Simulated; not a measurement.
A set of 12 reactions (hydrogenolysis), with CCSD(T)/CBS values in kJ/mol:

```csv
reaction,ΔE
`[SiH3][NH][AlH][SeH]` + H₂ → `[AlH2][NH][SiH3]` + H₂Se,109.0
`COC(C)(F)Cl` + H₂ → `COC(C)F` + HCl,-82.5
`C[Si](F)(Cl)N=C=O` + H₂ → `C[SiH](F)Cl` + `N=C=O`,87.0
`B[SiH2][SiH2]O` + H₂ → `B[SiH2][SiH3]` + H₂O,54.0
`C[S][Al]([Cl])[Cl]` + H₂ → `[Cl][AlH][Cl]` + CH₃SH,88.8
`CC(C)[Si]O` + H₂ → `CC(C)[SiH]` + H₂O,121.3
`S=C=CBBr` + H₂ → `C=C=S` + `BBr`,48.8
`CC[SiH2]PO` + H₂ → `CC[SiH2]P` + H₂O,-50.5
`FC1([SiH3])COC1` + H₂ → `FC1COC1` + SiH₄,-39.6
`N/C(Cl)=C\O` + H₂ → `C=C(N)Cl` + H₂O,-89.3
`BO[SiH2]Br` + H₂ → `[SiH3]Br` + `BO`,71.5
`C=CCCCCCCCCCC` + H₂ → `C=CCCC` + `CCCCCCC`,-64.6
```

Calculated with an electronic-structure code (gas phase, PBE0-D4/def2-TZVP geometries, no zero-point term in ΔE). CCSD(T)/CBS is the MP2 limit (def2-TZVPP, def2-QZVPP) plus CCSD(T) − MP2 in def2-TZVPP, frozen cores. This one scheme is used for every species. DFT in def2-TZVPP. B3LYP here is the variant with VWN-RPA as its local correlation; programs differ in this. For Br, Se outer-core shells are correlated without core-valence functions, which leaves a few kJ/mol of doubt a bond. Scalar relativity is left out up to krypton. Each species was taken in one conformer, which may not be the lowest.

Question: Give the mean, mean absolute and largest difference (level minus CCSD(T)/CBS, kJ/mol) for: r2SCAN-D4, PBE0-D4, B3LYP-D4, ωB97X-V, ωB97M-V, PBE, r2SCAN, PBE0, B3LYP, HF/def2-TZVPP, MP2/def2-TZVPP, SCS-MP2/def2-TZVPP, CCSD/def2-TZVPP, CCSD(T)/def2-TZVPP. (Estimate.)

Answer: the program gave:
```
             level   mean  mean absolute  largest
         r2SCAN-D4    4.2            5.0     13.2
           PBE0-D4   -1.9            4.7    -11.9
          B3LYP-D4    1.3            4.3      9.4
           ωB97X-V   -1.2            4.7     10.6
           ωB97M-V    0.3            3.3      7.8
               PBE   -5.2            9.7    -22.0
            r2SCAN    2.0            5.0    -12.8
              PBE0   -8.2            9.5    -23.6
             B3LYP   -9.6           11.2    -36.8
     HF/def2-TZVPP  -19.1           19.5    -51.3
    MP2/def2-TZVPP    4.7            4.7     15.1
SCS-MP2/def2-TZVPP   -0.4            3.2     -6.1
   CCSD/def2-TZVPP   -6.6            6.6    -11.2
CCSD(T)/def2-TZVPP   -1.8            2.6     -5.8
```

The largest T1 diagnostic in the set is 0.018, for `N=C=O` (customary mark 0.02).

CCSD(T)/CBS is a level of theory with its own doubt, and the functionals carry their triple-zeta basis error, so these figures describe this set and don't rank the functionals.

Wall times of runs on species here (2 to 36 atoms): PBE0-D4/def2-TZVPP single point (34 runs), 0.05 to 17 s each on 2 to 11 threads, plus one NVIDIA H100 GPU for 4 of the runs; wB97X-V/def2-TZVPP single point (34 runs), 0.15 to 27 s each on 2 to 11 threads, plus one NVIDIA H100 GPU for 4 of the runs; MP2/def2-QZVPP single point (22 runs), 4.9 to 79 s each on 2 to 11 threads, plus one NVIDIA H100 GPU for 5 of the runs; PBE0-D4/def2-TZVP vibrational analysis (27 runs), 0.15 s to 8.4 min each on 2 to 4 threads, plus one NVIDIA H100 GPU for one of the runs. They ran on various AMD EPYC, Arm Neoverse and Intel Xeon processors (where recorded). Some hosts and some GPUs were shared with other jobs. The program was a development build.
